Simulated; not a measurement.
Reactions of C2H6OSeSi, SMILES `O[SiH2]C=C[SeH]`.

Program: an electronic-structure code. Geometries: PBE0-D4/def2-TZVP. ΔE: electronic, gas phase. CBS: MP2 limit from def2 TZ/QZ plus the TZ coupled-cluster correction, frozen cores. Double bonds are as drawn, so ΔE can hold a change between cis and trans. DFT in def2-TZVPP. def2 core potentials past Kr. For Ge, In, Se, Te, Ti outer-core shells are correlated without core-valence functions, which leaves a few kJ/mol of doubt a bond. Scalar relativity is left out up to krypton. Each species was taken in one conformer, which may not be the lowest. Close contacts that the SMILES don't draw, and that count in the energies: Se···Al 2.75 Å in `[AlH2][BH]C[SeH]`.

```
                                                                                         reaction  r2SCAN-D4 (kJ/mol)
                                `O[SiH2]/C=C/[SeH]` + `CC[TeH]` → `CC([SeH])[TeH]` + `C=C[SiH2]O`                  21
                    `O[SiH2]/C=C/[SeH]` + `C[O][GeH2][SH]` → `O[SiH2][GeH2][SH]` + `CO/C=C\[SeH]`                  83
                   `O[SiH2]/C=C/[SeH]` + `F[SiH](F)[SeH]` → `F[Si](F)([SeH])[SeH]` + `C=C[SiH2]O`                 -95
                   `O[SiH2]/C=C/[SeH]` + `[CH3][InH][Cl]` → `[CH3][In]([Cl])[SeH]` + `C=C[SiH2]O`                -143
                                      `O[SiH2]/C=C/[SeH]` + `COC=N` → `N=COC[SeH]` + `C=C[SiH2]O`                  38
                          `O[SiH2]/C=C/[SeH]` + `C[BH][AlH2]` → `[AlH2][BH]C[SeH]` + `C=C[SiH2]O`                  -5
                                `O[SiH2]/C=C/[SeH]` + `COB(C)F` → `CB(F)[SiH2]O` + `CO/C=C\[SeH]`                 236
`O[SiH2]/C=C/[SeH]` + `[OH][Ti]([OH])([OH])[Cl]` → `[OH][Ti]([OH])([OH])[SeH]` + `O[SiH2]/C=C/Cl`                  70
                                        `O[SiH2]/C=C/[SeH]` + `CBO` → `CB(O)[SeH]` + `C=C[SiH2]O`                 -93
                          `O[SiH2]/C=C/[SeH]` + `C=NC[SiH3]` → `C=NC[SeH]` + `O[SiH2]/C=C/[SiH3]`                  11
```

Task: Give the CCSD(T)/CBS values in the same order. (An estimate is asked.)

Result: Computed: 8, 91, -97, -152, 31, -12, 244, 68, -96, 4 kJ/mol.

Largest T1 diagnostic: 0.024, for `[OH][Ti]([OH])([OH])[Cl]`.

Wall times of runs on species here (6 to 13 atoms): PBE0-D4/def2-TZVPP single point (25 runs), 1 to 8.5 s each on 2 to 4 threads; r2SCAN-D4/def2-TZVPP single point (25 runs), 1.6 to 11 s each on 2 to 4 threads; PBE0-D4/def2-TZVP relaxation (25 runs), 6 to 65 s each on 2 to 4 threads, plus one NVIDIA H100 GPU for one of the runs; PBE0-D4/def2-TZVP vibrational analysis (17 runs), 33 s to 4.3 min each on 2 to 4 threads; CCSD(T)/def2-TZVPP single point (24 runs), 3.4 s to 8.7 min each on 2 to 4 threads, plus one NVIDIA H100 GPU for one of the runs. They ran on various AMD EPYC, Arm Neoverse and Intel Xeon processors (where recorded). Some hosts and some GPUs were shared, and the program was a development build.
